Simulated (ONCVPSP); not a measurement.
# Building the ONCV potential for Am (LDA (Perdew-Zunger), scalar-relativistic).

```json
{
  "Element": "americium (Am)",
  "Generator": "ONCVPSP 4.0.1",
  "Type": "optimised norm-conserving Vanderbilt (ONCV)",
  "Functional": "LDA (Perdew-Zunger)",
  "Relativity": "scalar-relativistic",
  "Frozen core": "[Xe] 4f14 5d10 5f6",
  "Valence charge": "11",
  "Reference configuration": "6s2 6p6 6d1 7s2",
  "Partial waves": "6s+7s: rc 2.10 bohr, ncon 4, nbas 7, qcut 6.6 1/bohr, 2 projectors; 6p: rc 1.85 bohr, ncon 3, nbas 7, qcut 4.8 1/bohr, 2 projectors, debl 1.1 Ha; 6d: rc 3.60 bohr, ncon 4, nbas 7, qcut 5.1 1/bohr, 2 projectors, debl 2.2 Ha",
  "Local potential": "polynomial inside 1.50 bohr (lpopt 5, dvloc0 0 Ha)",
  "Core correction": "Teter function, fcfact 4.75, rcfact 1.5"
}
```

All-electron outer shells of the reference configuration (LDA (Perdew-Zunger), scalar-relativistic, ld1.x):

| shell | level (eV) | outermost node (bohr) | outermost maximum (bohr) |
| --- | --- | --- | --- |
| 6s | -54.25 | 0.73 | 1.26 |
| 6p | -25.48 | 0.83 | 1.50 |
| 5f | -6.12 | 0.41 | 0.95 |
| 7s | -4.63 | 1.64 | 3.27 |
| 6d | -2.27 | 1.00 | 2.30 |

Results:

```
Cutoffs needed             : 14 Ha and 47 Ha (the cutoffs (Ha) at which the residual kinetic energy of the hardest occupied pseudo-wave falls to 1 and 0.1 mHa per electron)
Ghost test                 : ghosts flagged at negative energy: s at -0.11 eV; GHOST(+) flagged for p at 107.5 eV; a true bound ghost makes a file unfit for plane-wave use
Configuration tests        : 1 of 4 tests not solved or not reliable
rms error of d²Exc/dni dnj : 7.48 mHa without and 0.76 mHa with the model core
```

Generation and tests took about 6.1 s on one core of a shared server CPU.
